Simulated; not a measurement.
Th III, 88 electrons, occupied as [Rn] 5f1 6d1 (the NIST ground configuration). Method: scalar-relativistic Kohn-Sham, SCAN, spin-polarised, spherical densities, finite nucleus; open shells are filled with parallel spins first (spin-orbit coupling, left out, can overturn this in heavy ions); meta-GGA in the generalised Kohn-Sham scheme; Fermi nuclear charge, rms radius 5.7848 fm; computed with a radial shooting solver on a logarithmic mesh with Libxc functionals.

Normalised radial functions P(r) = r R(r), r in bohr:

r	6s down	6p down	6d up
0.0007631	0.0500	0.0012	0.0000
0.0008884	0.0553	0.0016	0.0000
0.001034	0.0610	0.0020	0.0000
0.001204	0.0672	0.0026	0.0000
0.001413	0.0740	0.0033	0.0000
0.001645	0.0809	0.0042	0.0000
0.001915	0.0879	0.0054	0.0000
0.002247	0.0953	0.0070	0.0001
0.002616	0.1023	0.0089	0.0001
0.003046	0.1088	0.0113	0.0001
0.003545	0.1146	0.0143	0.0002
0.004161	0.1194	0.0183	0.0003
0.004844	0.1221	0.0230	0.0004
0.005639	0.1225	0.0289	0.0007
0.006617	0.1194	0.0364	0.0010
0.007703	0.1123	0.0452	0.0015
0.008968	0.1004	0.0556	0.0022
0.01044	0.0828	0.0677	0.0032
0.01225	0.0576	0.0823	0.0047
0.01426	0.0271	0.0975	0.0069
0.0166	-0.0093	0.1136	0.0099
0.01949	-0.0524	0.1302	0.0144
0.02268	-0.0950	0.1440	0.0202
0.02641	-0.1350	0.1535	0.0281
0.03074	-0.1669	0.1559	0.0383
0.03608	-0.1841	0.1471	0.0519
0.042	-0.1777	0.1246	0.0675
0.04889	-0.1438	0.0861	0.0854
0.05738	-0.0764	0.0281	0.1051
0.0668	0.0129	-0.0400	0.1224
0.07776	0.1131	-0.1121	0.1348
0.09053	0.2029	-0.1750	0.1377
0.1062	0.2570	-0.2130	0.1251
0.1237	0.2442	-0.2051	0.0945
0.144	0.1564	-0.1444	0.0443
0.169	-0.0050	-0.0274	-0.0256
0.1967	-0.1827	0.1110	-0.0978
0.229	-0.3221	0.2359	-0.1597
0.2666	-0.3622	0.3025	-0.1932
0.3128	-0.2591	0.2706	-0.1811
0.3642	-0.0375	0.1357	-0.1182
0.424	0.2359	-0.0708	-0.0126
0.4975	0.4699	-0.2972	0.1211
0.5792	0.5355	-0.4370	0.2346
0.6743	0.4017	-0.4440	0.3030
0.785	0.0983	-0.2998	0.3014
0.9212	-0.3087	-0.0171	0.2152
1.072	-0.6753	0.3138	0.0630
1.248	-0.9065	0.6056	-0.1250
1.465	-0.9649	0.8057	-0.3281
1.706	-0.8702	0.8671	-0.5010
1.986	-0.6816	0.8030	-0.6155
2.312	-0.4667	0.6553	-0.6698
2.713	-0.2721	0.4627	-0.6536
3.158	-0.1370	0.2920	-0.5745
3.676	-0.0591	0.1605	-0.4632
4.314	-0.0195	0.0726	-0.3323
5.022	-0.0054	0.0287	-0.2164
5.847	-0.0012	0.0094	-0.1241
6.807	-0.0002	0.0025	-0.0616
7.988	0.0000	0.0005	-0.0246
9.299	0.0000	0.0001	-0.0085

6s down: eigenvalue -56.415 eV, 5 radial nodes at r = 0.0160, 0.0655, 0.168, 0.372, 0.817 bohr, <r> = 1.56 bohr, 90 % of the charge inside 2.22 bohr. 6p down: eigenvalue -34.087 eV, 4 radial nodes at r = 0.0613, 0.174, 0.404, 0.929 bohr, <r> = 1.89 bohr, 90 % of the charge inside 2.71 bohr. 6d up: eigenvalue -14.038 eV, 3 radial nodes at r = 0.160, 0.431, 1.13 bohr, <r> = 2.84 bohr, 90 % of the charge inside 4.20 bohr.

Empty levels of this run are not shown, since the potential may be unsettled where no density lies.

Run time: the run behind this took 0.46 s of wall time on one thread of Arm Neoverse N1. The host was shared, so the time is rough.
